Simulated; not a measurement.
The actinium ion Ac2+, 87 electrons, occupied as [Rn] 7s1. Method: Dirac Kohn-Sham, BLYP, spin-unpolarised, spherical densities, point nucleus; computed with a radial shooting solver on a logarithmic mesh with Libxc functionals.

Radial electron density D(r) = 4 pi r^2 rho(r):

r (bohr),D(r) (e/bohr)
0.0005655,8.868
0.0007726,13.73
0.001064,21.18
0.001453,31.73
0.002002,46.77
0.002735,65.88
0.003736,88.51
0.005145,112.1
0.007029,129.8
0.009679,135.7
0.01322,128.4
0.01807,119.5
0.02488,128.7
0.03399,157.2
0.0468,170.1
0.06394,146.9
0.08735,140.6
0.1203,164.3
0.1643,131.9
0.2263,99.02
0.3092,116.3
0.4224,79.11
0.5817,40.21
0.7947,31.27
1.094,16.82
1.495,9.067
2.043,4.900
2.813,1.625
3.843,0.5028
5.292,0.1191
7.23,0.009901
9.877,0.0001668

D(r) has 4 maxima, at r = 0.00937, 0.0443, 0.123, 0.307 bohr, and minima at 0.0190, 0.0781, 0.219 bohr, inside which lie 2.06, 10.95, 30.08 electrons.

The calculation behind this took 0.29 s (wall time) on one thread (processor not recorded).
